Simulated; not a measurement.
Reactions of C2H8S2Si, SMILES `CSCS[SiH3]`.

Calculated with an electronic-structure code (gas phase, PBE0-D4/def2-TZVP geometries, no zero-point term in ΔE). CBS: MP2 limit from def2 TZ/QZ plus the TZ coupled-cluster correction, frozen cores. This one scheme is used for every species, atoms too. Functionals use def2-TZVPP. No spin–orbit coupling; open shells (•) take unrestricted orbitals. Spin–orbit coupling would lower the free atoms: a little for C, S, Si. One conformer a species, not always the lowest.

| reaction | PBE-D4 (kJ/mol) | ωB97M-V (kJ/mol) | CCSD(T)/CBS(def2) (kJ/mol) |
| --- | --- | --- | --- |
| `CSCS[SiH3]` → `CSCS` + `[SiH2]` | 300 | 290 | 295 |
| `CSCS[SiH3]` + `N[Si](N)(F)F` → `CN[Si](N)(F)F` + `[SiH3]SCS` | 45 | 44 | 45 |
| `CSCS[SiH3]` → `C[Si](C)(S)S` | -213 | -224 | -222 |
| `CSCS[SiH3]` → 2 C• + 8 H• + 2 S• + Si• | 4453 | 4420 | 4399 |

Largest T1 diagnostic: 0.014, for `[SiH2]`.

Wall-clock times of runs on species here: CCSD(T)/def2-TZVPP single point (7 runs), 0.35 s to 7.9 min each. They ran on 2 to 4 threads of various AMD EPYC and Arm Neoverse processors (where recorded). Some shared hosts; development build.
